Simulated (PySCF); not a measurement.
# Fine-structure interval along the 9-electron series

Calculated with PySCF 2.14 and a two-component X2C-1e Hamiltonian (Gaussian nucleus, no Breit or QED terms), each ion in its own even-tempered basis scaled to its charge; GMP2 freezes nothing and drops the highest virtual spinors. Values in cm⁻¹.

```csv
ion,configuration,GHF (screened spin-orbit),GMP2 (screened spin-orbit),GHF (bare spin-orbit)
No⁹³⁺,[He] 2s2 2p5,53735000,53738000,55155000
Lr⁹⁴⁺,[He] 2s2 2p5,56562000,56565000,58055000
Rf⁹⁵⁺,[He] 2s2 2p5,59534000,59538000,61105000
```

Between Z = 102 and Z = 104 the GHF (bare spin-orbit) value grows as Z to the power 5.28.
